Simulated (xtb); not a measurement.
xtb input (GFN1-xTB):

```bash
xtb mol.xyz --gfn 1 --sp --chrg 1 --uhf 0
```
mol.xyz:
```
3

Zn    -0.30827856    -0.15207599    -0.24021930
O      1.02502665     0.39964584     0.78710579
H      1.04814358     1.36511309     0.90973271
```

End of the output:

```
         :::::::::::::::::::::::::::::::::::::::::::::::::::::
         ::                     SUMMARY                     ::
         :::::::::::::::::::::::::::::::::::::::::::::::::::::
         :: total energy              -5.484499489587 Eh    ::
         :: gradient norm              0.044162221568 Eh/a0 ::
         :: HOMO-LUMO gap              2.811892478145 eV    ::
         ::.................................................::
         :: SCC energy                -5.505112057896 Eh    ::
         :: -> electrostatic           0.166331908654 Eh    ::
         :: repulsion energy           0.020959388890 Eh    ::
         :: dispersion energy         -0.000346820582 Eh    ::
         :: halogen bond corr.         0.000000000000 Eh    ::
         :: add. restraining           0.000000000000 Eh    ::
         :: total charge               1.000000000000 e     ::
         :::::::::::::::::::::::::::::::::::::::::::::::::::::

           -------------------------------------------------
          |                Property Printout                |
           -------------------------------------------------

    * Orbital Energies and Occupations

         #    Occupation            Energy/Eh            Energy/eV
      -------------------------------------------------------------
         1        2.0000           -1.0078257             -27.4243
         2        2.0000           -0.8463879             -23.0314
         3        2.0000           -0.7967049             -21.6794
         4        2.0000           -0.7749184             -21.0866 (HOMO)
         5                         -0.6715832             -18.2747 (LUMO)
         6                         -0.4850093             -13.1978
         7                         -0.4766024             -12.9690
         8                         -0.3739172             -10.1748
         9                         -0.1577191              -4.2918
        10                          0.1527282               4.1559
      -------------------------------------------------------------
                  HL-Gap            0.1033351 Eh            2.8119 eV
             Fermi-level           -0.7232508 Eh          -19.6807 eV

  Mulliken/CM5 charges         n(s)   n(p)   n(d)
     1Zn    1.00437  1.09869   0.692  0.303  0.000
     2O    -0.43929 -0.69596   1.731  4.708  0.000
     3H     0.43492  0.59727   0.565  0.000  0.000

Wiberg/Mayer (AO) data.
largest (>0.10) Wiberg bond orders for each atom

 ---------------------------------------------------------------------------
     #   Z sym  total        # sym  WBO       # sym  WBO       # sym  WBO
 ---------------------------------------------------------------------------
     1  30 Zn   1.477 --     2 O    1.445
     2   8 O    2.225 --     1 Zn   1.445     3 H    0.780
Note: The following floating-point exceptions are signalling: IEEE_DENORMAL
normal termination of xtb
     3   1 H    0.811 --     2 O    0.780
 ---------------------------------------------------------------------------

Topologies differ in total number of bonds
Writing topology from bond orders to xtbtopo.mol

 dipole moment from electron density (au)
     X       Y       Z
  -1.0828   0.4402  -0.7369  total (Debye):    3.512

           -------------------------------------------------
          | TOTAL ENERGY               -5.484499489587 Eh   |
          | GRADIENT NORM               0.044162221568 Eh/α |
          | HOMO-LUMO GAP               2.811892478145 eV   |
           -------------------------------------------------

------------------------------------------------------------------------
------------------------------------------------------------------------
 total:
 SCF:
```
